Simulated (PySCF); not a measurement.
# Radial density of At⁺ (astatine, charge +1)

M06, [Xe] 4f14 5d10 6s1 6p5, high-spin 3P determinant (an excited configuration). Computed with PySCF 2.14 in aug-cc-pwCVTZ-PP with ECP60MDF (8s7p6d4f1g, 96 functions), with scalar relativity through the core potential. This is the valence pseudo-density: the core potential removes the inner electrons and smooths the orbitals near the nucleus.

```json
{"r (bohr)": "0.00549", "4πr²ρ (e/bohr)": "1.186e-05", "4πr²(ρα − ρβ)": "0.0000"}
{"r (bohr)": "0.00924", "4πr²ρ (e/bohr)": "3.028e-05", "4πr²(ρα − ρβ)": "0.0000"}
{"r (bohr)": "0.0155", "4πr²ρ (e/bohr)": "6.617e-05", "4πr²(ρα − ρβ)": "0.0000"}
{"r (bohr)": "0.0261", "4πr²ρ (e/bohr)": "0.0001116", "4πr²(ρα − ρβ)": "0.0000"}
{"r (bohr)": "0.0439", "4πr²ρ (e/bohr)": "0.0001642", "4πr²(ρα − ρβ)": "0.0000"}
{"r (bohr)": "0.0739", "4πr²ρ (e/bohr)": "0.0003233", "4πr²(ρα − ρβ)": "0.0000"}
{"r (bohr)": "0.124", "4πr²ρ (e/bohr)": "0.002161", "4πr²(ρα − ρβ)": "0.0001"}
{"r (bohr)": "0.209", "4πr²ρ (e/bohr)": "0.02767", "4πr²(ρα − ρβ)": "0.0006"}
{"r (bohr)": "0.352", "4πr²ρ (e/bohr)": "0.7315", "4πr²(ρα − ρβ)": "0.0254"}
{"r (bohr)": "0.592", "4πr²ρ (e/bohr)": "13.14", "4πr²(ρα − ρβ)": "0.3036"}
{"r (bohr)": "0.995", "4πr²ρ (e/bohr)": "21.33", "4πr²(ρα − ρβ)": "0.0133"}
{"r (bohr)": "1.67", "4πr²ρ (e/bohr)": "6.112", "4πr²(ρα − ρβ)": "1.2222"}
{"r (bohr)": "2.82", "4πr²ρ (e/bohr)": "2.108", "4πr²(ρα − ρβ)": "0.5513"}
{"r (bohr)": "4.74", "4πr²ρ (e/bohr)": "0.1363", "4πr²(ρα − ρβ)": "0.0083"}
{"r (bohr)": "7.97", "4πr²ρ (e/bohr)": "0.0003801", "4πr²(ρα − ρβ)": "0.0001"}
```

Energies and moments cover only the electrons outside the core potential. Spin-orbit coupling, absent here, splits the open shell strongly.
